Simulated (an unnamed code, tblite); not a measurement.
Cost and result up the ladder for diphenyliodonium bromide, `[Br-].c1ccc([I+]c2ccccc2)cc1` (24 atoms). The state is a singlet with charge 0. Geometry: PBE-D4/def2-SVP.

Cartesian coordinates in Å:
```
Br 2.367 -0.243 -0.568
C 1.106 3.812 2.962
C 0.037 2.972 3.306
C -0.344 1.925 2.444
C 0.365 1.766 1.252
I -0.555 0.262 -0.126
C -0.651 -1.643 -1.308
C -1.733 -2.446 -0.942
C -2.007 -3.583 -1.726
C -1.199 -3.886 -2.832
C -0.112 -3.059 -3.163
C 0.179 -1.921 -2.389
C 1.438 2.575 0.884
C 1.802 3.616 1.756
H 1.407 4.622 3.642
H -0.500 3.112 4.257
H -1.179 1.258 2.711
H -2.362 -2.205 -0.070
H -2.850 -4.237 -1.454
H -1.411 -4.780 -3.437
H 0.521 -3.295 -4.032
H 1.046 -1.277 -2.607
H 1.995 2.378 -0.044
H 2.639 4.277 1.485
```

The unnamed code on 4 threads of Arm Neoverse V1 on a shared host; xTB runs through tblite. Times are rough, summed over both states, and most runs start from the orbitals of an earlier one. PBE0-D4/def2-SVP serves as the yardstick here, not as an exact answer. The other state is a triplet.

In the def2 sets I takes a core potential; there is no spin–orbit coupling. The xTB rows come from tblite.

xTB has no spin-polarisation term.

```
           level  functions  vertical triplet (eV)  difference from PBE0-D4/def2-SVP (eV)
        GFN1-xTB         86                   1.30                                   0.39
 PBE-D4/def2-SVP        276                   1.12                                   0.21
PBE0-D4/def2-SVP        276                   0.91                                   0.00
        GFN2-xTB         76                   1.77                                   0.86
```

Question: Estimate how long each takes.

Answer: PBE-D4/def2-SVP 21 s; PBE0-D4/def2-SVP 50 s. On shared hardware such times vary by a factor of up to 3.
